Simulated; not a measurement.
Consider the substitution at a C–N bond: `BN(C)C` + `[NH2][AlH][OH]` → `C[O][AlH][NH2]` + `BNC`.

Calculated with an electronic-structure code (gas phase, PBE0-D4/def2-TZVP geometries, no zero-point term in ΔE). CCSD(T)/CBS adds triple-zeta CCSD(T) − MP2 to the extrapolated MP2 energy (def2 sets, frozen cores). This one scheme is used for every species. DFT in def2-TZVPP. B3LYP here is the variant with VWN-RPA as its local correlation; programs differ in this. HSE06 is defined as in plane-wave codes. One conformer a species, not always the lowest.

Problem. Is it downhill or uphill in electronic energy at CCSD(T)/CBS, and by how much? (Estimate.)

Solution. Computed: Uphill: ΔE = +10.1 kcal/mol.

Problem. What do these levels give: HSE06-D4, CAM-B3LYP-D4, ωB97X-V, ωB97M-V, B2PLYP, revPBE, B3LYP, r2SCANh, r2SCAN0, CCSD(T)/def2-SVP, HF/CBS(def2), MP2/CBS(def2)? (Estimate.)

Solution. The calculation gave: HSE06-D4 8.7, CAM-B3LYP-D4 7.9, ωB97X-V 8.3, ωB97M-V 8.8, B2PLYP 8.3, revPBE 7.3, B3LYP 7.0, r2SCANh 8.7, r2SCAN0 8.7, CCSD(T)/def2-SVP 7.4, HF/CBS(def2) 5.5, MP2/CBS(def2) 11.3 kcal/mol.

Largest T1 diagnostic among the species: 0.012.

Leaving LDA and LC-ωPBE aside and taking each functional with its dispersion term where it has one, the values, not all of them listed here, spread over 2.0 kcal/mol, from BHLYP-D4 to PBE-QIDH. LDA lies +2.0 kcal/mol from PBE without D4. The D4 term adds +0.9 kcal/mol with B3LYP and +0.5 kcal/mol with PBE0; it sums over pairs of atoms, weighted by their polarisabilities, and B3LYP, whose exchange is more repulsive, gets the larger term.

Wall-clock times of runs on species here (7 to 12 atoms): LC-wPBE/def2-TZVPP single point (3 runs), 0.85 to 7.5 s each; CAM-B3LYP-D4/def2-TZVPP single point (4 runs), 0.9 to 7.5 s each; B97M-V/def2-TZVPP single point (4 runs), 2.5 to 20 s each; PBE0-D4/def2-TZVP vibrational analysis (3 runs), 28 s to 5 min each. They ran on 2 to 4 threads of Arm Neoverse V2 (where recorded). Some hosts were shared, and the program was a development build.
